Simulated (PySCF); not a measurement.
prop-2-enoxyboronic acid (C3H7BO3), SMILES C=CCOB(O)O. Heavy atoms are numbered as in [CH2:1]=[CH:2][CH2:3][O:4][B:5]([OH:6])[OH:7]. Hydrogens are named by the atom that carries them.

Coordinates come from a B3LYP-D3(BJ)/def2-SVP optimisation. Other conformers were not sampled.

Level of theory: r2SCAN/def2-TZVP run with PySCF.

ESP charges are fitted to the potential on shells at 1.4 to 2.0 van der Waals radii. Atomic charges (e), one atom of each kind:

```tsv
atom	ESP fit	meta-Löwdin	Löwdin	IAO
C1 (CH2)	-0.53	-0.26	-0.20	-0.32
C2 (CH)	-0.01	(withheld)	-0.20	-0.14
C3 (CH2)	0.01	(withheld)	-0.26	-0.05
O4	-0.44	-0.42	0.34	-0.45
B5	0.75	(withheld)	-1.12	0.64
O6 (OH)	-0.71	-0.56	0.17	-0.59
H on C1	0.20	0.13	0.12	0.16
H on C2	0.13	0.12	0.15	0.15
H on C3	0.09	(withheld)	0.14	0.14
H on O6	0.43	(withheld)	0.22	0.38
```

Question: Fill in the missing entries. (The exact figures need the calculation; the answer reports its results.)

Answer: 
- C2 (CH), meta-Löwdin: -0.11
- C3 (CH2), meta-Löwdin: 0.01
- B5, meta-Löwdin: 0.58
- H on C3, meta-Löwdin: 0.12
- H on O6, meta-Löwdin: 0.36

Question: Give the Mayer and Wiberg (Löwdin basis) orders of the bonds. (An estimate is asked for; the answer gives what the named calculation found.)

Answer: 
| bond | Mayer | Wiberg |
|---|---|---|
| C1–C2 | 1.92 | 2.19 |
| C2–C3 | 0.98 | 1.24 |
| C3–O4 | 0.90 | 1.35 |
| O4–B5 | 1.23 | 1.81 |
| B5–O6 | 1.28 | 1.96 |
| B5–O7 | 1.27 | 1.95 |
